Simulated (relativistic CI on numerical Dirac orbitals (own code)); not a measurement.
# Level scheme of Cn³⁴⁺

Method of calculation: Dirac-Coulomb-Breit CI, separate exchange-only KLI orbitals for each configuration, model QED (radiative potential, 1s self-energy scaled to tabulated hydrogen-like ionisation energies up to Z = 110 and extrapolated), unscaled Slater integrals (own radial code, finite nucleus).

Configuration list (outside the closed core [Kr] 4d10 4f14): 5s2.5p6.5d10, 5s2.5p6.5d9.5f, 5s2.5p6.5d9.6s, 5s2.5p6.5d9.5g, 5s2.5p5.5d10.5f, 5s2.5p6.5d9.6p, 5s2.5p5.5d10.5g, 5s.5p6.5d10.5f, 5s2.5p6.5d9.6d, 5s2.5p5.5d10.6s, 5s.5p6.5d10.5g, 5s2.5p6.5d9.6f, 5s2.5p6.5d9.7s, 5s2.5p5.5d10.6p, 5s2.5p6.5d9.7p, 5s2.5p6.5d9.6g, 5p6.5d10.5f2, 5p6.5d9.5f3, 5p6.5d9.5f2.6s, 5p6.5d9.5f2.5g, 5p5.5d10.5f3, 5p6.5d9.5f2.6p, 5p5.5d10.5f2.5g. Double excitations out of closed p, d and f shells are left out; levels of such configurations are missing from the list, as are those of other unlisted configurations, and high levels can miss mixing partners. These lack a partner that the ground configuration has and come out too high: 5s2.5p6.5d9.6d, 5s2.5p5.5d10.6s, 5s2.5p6.5d9.6f, 5s2.5p6.5d9.7s, 5s2.5p5.5d10.6p.

```
No.    Configuration  Term  J   E (eV)    %     Next component (%)  Landé g
  1     5s2.5p6.5d10    1S  0    0.000  100                                
  2   5s2.5p6.5d9.5f   3P°  0  196.530  100                                
  3   5s2.5p6.5d9.5f   3P°  1  199.278   74                 26 3D°    1.236
  4   5s2.5p6.5d9.5f   3H°  5  202.473   56                 40 1H°    1.023
  5   5s2.5p6.5d9.5f   3D°  2  203.019   53                 24 3F°    1.101
  6   5s2.5p6.5d9.5f   3F°  3  205.290   57                 19 3D°    1.069
  7   5s2.5p6.5d9.5f   3G°  4  205.775   49                 24 1G°    1.025
  8   5s2.5p6.5d9.5f   3H°  6  209.911  100                           1.163
  9   5s2.5p6.5d9.5f   1D°  2  210.988   51                 31 3P°    1.100
 10   5s2.5p6.5d9.5f   3F°  4  214.101   65                 31 1G°    1.154
 11   5s2.5p6.5d9.5f   3G°  5  215.651   81                 18 1H°    1.159
 12   5s2.5p6.5d9.5f   3D°  3  216.619   45                 44 1F°    1.120
 13   5s2.5p6.5d9.5f   3D°  1  223.295   68                 24 3P°    0.778
 14   5s2.5p6.5d9.6s    3D  3  236.376  100                           1.330
 15   5s2.5p6.5d9.6s    1D  2  237.874   57                  43 3D    1.068
 16   5s2.5p6.5d9.5f   3H°  4  238.357   82                 15 1G°    0.835
 17   5s2.5p6.5d9.5f   3F°  2  240.076   46                 42 1D°    0.895
 18   5s2.5p6.5d9.5f   3G°  3  244.472   70                 24 1F°    0.826
 19   5s2.5p6.5d9.5f   3D°  2  246.456   44                 39 3P°    1.226
 20   5s2.5p6.5d9.5f   3H°  5  249.041   43                 42 1H°    1.040
 21   5s2.5p6.5d9.5f   3F°  3  251.422   38                 35 3D°    1.138
 22   5s2.5p6.5d9.5f   3G°  4  252.029   47                 29 1G°    1.071
 23   5s2.5p6.5d9.6s    3D  1  273.331  100                           0.494
 24   5s2.5p6.5d9.6s    3D  2  274.368   57                  43 1D    1.090
 25   5s2.5p6.5d9.5f   1P°  1  275.507   91                  6 3D°    0.975
 26   5s2.5p6.5d9.6p   3P°  2  289.135   51                 34 3D°    1.296
 27   5s2.5p6.5d9.6p   3F°  3  290.183   45                 33 1F°    1.105
 28   5s2.5p6.5d9.6p   3F°  2  326.418   76                 18 1D°    0.759
 29   5s2.5p6.5d9.6p   3D°  1  329.336   49                 32 1P°    0.844
 30   5s2.5p6.5d9.6p   3F°  4  383.390  100                           1.247
 31   5s2.5p6.5d9.6p   1D°  2  384.113   48                 40 3P°    1.205
 32   5s2.5p6.5d9.6p   1P°  1  384.182   59                 33 3P°    1.128
 33   5s2.5p6.5d9.6p   3D°  3  386.166   71                 27 1F°    1.237
 34  5s2.5p5.5d10.5f    3D  1  404.223   61   39 5s2.5p6.5d9.5g 3D    0.497
 35  5s2.5p5.5d10.5f    3D  2  409.611   42   33 5s2.5p6.5d9.5g 3D    1.041
 36  5s2.5p5.5d10.5f    3F  3  416.224   37   20 5s2.5p6.5d9.5g 3F    1.109
 37  5s2.5p5.5d10.5f    3G  4  416.896   47                  26 1G    1.051
 38   5s2.5p6.5d9.6p   3P°  0  418.401  100                                
 39  5s2.5p5.5d10.5f    1F  3  419.514   34   25 5s2.5p6.5d9.5g 1F    1.021
 40   5s2.5p6.5d9.6p   3P°  1  420.878   47                 44 3D°    1.015
 41   5s2.5p6.5d9.6p   3F°  3  421.169   53                 40 1F°    1.065
 42  5s2.5p5.5d10.5f    3G  5  421.503   62   31 5s2.5p6.5d9.5g 3G    1.186
 43   5s2.5p6.5d9.6p   3D°  2  422.598   53                 22 1D°    1.060
 44   5s2.5p6.5d9.5g    3I  7  425.985  100                           1.140
 45   5s2.5p6.5d9.5g    3I  6  426.022   54                  44 1I    1.012
 46   5s2.5p6.5d9.5g    3F  4  426.126   31  25 5s2.5p5.5d10.5f 1G    1.140
 47   5s2.5p6.5d9.5g    1H  5  429.856   43                  39 3H    0.981
 48   5s2.5p6.5d9.5g    3H  6  431.272   82                  15 1I    1.135
 49  5s2.5p5.5d10.5f    1D  2  431.803   30                  30 3F    0.920
 50   5s2.5p6.5d9.5g    3G  4  432.413   31                  29 1G    0.969
 51   5s2.5p6.5d9.5g    3D  1  433.184   61  39 5s2.5p5.5d10.5f 3D    0.498
 52   5s2.5p6.5d9.5g    3G  3  433.239   31                  26 3F    0.945
 53   5s2.5p6.5d9.5g    3F  2  433.780   60  17 5s2.5p5.5d10.5f 3D    0.823
 54   5s2.5p6.5d9.5g    3G  5  435.216   42  37 5s2.5p5.5d10.5f 3G    1.157
 55  5s2.5p5.5d10.5f    3F  4  437.782   41   21 5s2.5p6.5d9.5g 3F    1.157
 56  5s2.5p5.5d10.5f    3D  3  438.179   23                  22 1F    1.120
 57  5s2.5p5.5d10.5f    1D  2  438.413   33   24 5s2.5p6.5d9.5g 1D    1.037
 58  5s2.5p5.5d10.6s   3P°  2  454.208   99   1 5s2.5p6.5d9.6p 3P°    1.496
 59  5s2.5p5.5d10.6s   1P°  1  456.398   66                 33 3P°    1.165
 60   5s2.5p6.5d9.6d    3P  1  459.714   45                  41 3S    1.598
 61   5s2.5p6.5d9.5g    3D  3  462.120   59                  20 1F    1.211
 62   5s2.5p6.5d9.5g    3I  5  462.363   82                  11 1H    0.862
 63   5s2.5p6.5d9.6d    3G  4  462.834   51                  41 1G    1.042
 64   5s2.5p6.5d9.6d    3D  2  463.130   50                  29 3P    1.188
 65   5s2.5p6.5d9.5g    3I  6  464.615   42                  41 1I    1.035
 66   5s2.5p6.5d9.6d    3F  3  464.623   48                  21 1F    1.081
 67   5s2.5p6.5d9.5g    3G  3  465.039   52                  23 3F    0.890
 68   5s2.5p6.5d9.5g    3G  4  467.022   41                  28 3F    1.032
 69   5s2.5p6.5d9.5g    3H  4  468.034   43                  41 1G    0.950
 70   5s2.5p6.5d9.5g    3H  5  468.391   41                  32 1H    1.066
```

Energies count from the lowest computed level; ° marks odd parity.

The mean weight of the leading LS term, summed over parents, in these 70 levels is 58 %, and that of the leading jj configuration (from the same eigenvectors) 87 %, so jj coupling describes them better and the LS labels are nominal.

At this charge energies of transitions that change n are usually good to better than 1 %, and those within a shell (Δn = 0) to a few per cent.

LS names give the leading component of a level, which can be under half, so a name can repeat, a term be missing and a line seem to break the LS rules.

Cost: the run behind this took 4.3 s of wall time on one thread of Intel Xeon Platinum 8488C (Sapphire Rapids). The host was shared, so the time is rough.
